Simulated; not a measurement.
At+, configuration [Hg] 6p4 (the NIST ground configuration).

Method: Dirac Kohn-Sham, PBE, spin-unpolarised, spherical densities, point nucleus; open shells fill j = l - 1/2 first; computed with a radial shooting solver on a logarithmic mesh with Libxc functionals.

Energy parts (eV):
total: -623884.35
kinetic: 736932.74
electron-nucleus: -1587151.69
Hartree: 237639.74
exchange-correlation: -11305.14

Orbitals (lengths in bohr, moments of r in powers of bohr; r(90%) holds 90 % of the orbital's charge):
orbital  occ.  eigenvalue (eV)  r(90%)
1s1/2       2        -95766.76  0.0281
2s1/2       2        -17351.17   0.100
2p1/2       2        -16682.74  0.0872
2p3/2       4        -14081.97  0.0995
3s1/2       2        -4238.985   0.244
3p1/2       2        -3937.057   0.235
3p3/2       4        -3350.737   0.259
3d3/2       4        -2860.853   0.233
3d5/2       6        -2737.613   0.239
4s1/2       2        -1004.656   0.520
4p1/2       2        -872.3088   0.527
4p3/2       4        -725.8918   0.576
4d3/2       4        -511.8676   0.595
4d5/2       6        -484.5757   0.610
4f5/2       6        -205.7110   0.653
4f7/2       8        -199.2177   0.662
5s1/2       2        -194.1848    1.12
5p1/2       2        -146.9627    1.20
5p3/2       4        -117.1524    1.32
5d3/2       4         -50.1523    1.64
5d5/2       6         -46.2364    1.69
6s1/2       2         -27.3634    2.78
6p1/2       2         -16.6147    3.35
6p3/2       2         -13.3003    3.80

The highest occupied level is 6p3/2 at -13.300 eV. Summed over all electrons, <r^2> = 63.26 bohr^2, which gives a Langevin (diamagnetic) susceptibility term of -50.1 x 10^-6 cm^3/mol. The density falls to 0.001 e/bohr^3 at r = 4.30 bohr.

The calculation behind this needed 0.17 s (wall time) on one thread (processor not recorded).
